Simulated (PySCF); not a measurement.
## Bh⁷⁸⁺: ionisation energy

Bh⁷⁸⁺ [Ar] 3d10 4s1 (2S) → Bh⁷⁹⁺ [Ar] 3d10 (1S), as a difference of total energies. Computed with PySCF 2.14 in an even-tempered Gaussian basis (17 s from 15 bohr⁻², ratio 2.5; 14 p from 20 bohr⁻², ratio 2.5; 7 d from 36 bohr⁻², ratio 2.5; 4 f from 87 bohr⁻², ratio 2.7; 4 g from 130 bohr⁻², ratio 2.7), with the spin-free X2C one-electron Hamiltonian (Gaussian nucleus). Correlated levels: outer shells: [Ne] frozen; virtual orbitals above 40 to 60 times the deepest correlated orbital energy dropped. The calculations carry no spin-orbit coupling.

| method | ionisation energy (eV) |
| --- | --- |
| UHF | 7137.5 |
| PBE | 7153.3 |
| PBE0 | 7149.5 |
| r2SCAN | 7142.7 |
| BLYP | 7153.2 |
| MP2 (outer shells) | 7139.3 |
| SCS-MP2 (outer shells) | 7138.9 |

Q: Estimate what LDA gives.

A: 7149.9 eV, closest to PBE0 among the rows shown.

Q: Estimate what MN15 gives.

A: 7150.8 eV, closest to PBE0 among the rows shown.

Breit and QED terms and the two-electron picture change are absent.

For comparison: 7140 ± 120 eV (theoretical estimate listed by NIST; NIST Atomic Spectra Database, ionization energies).
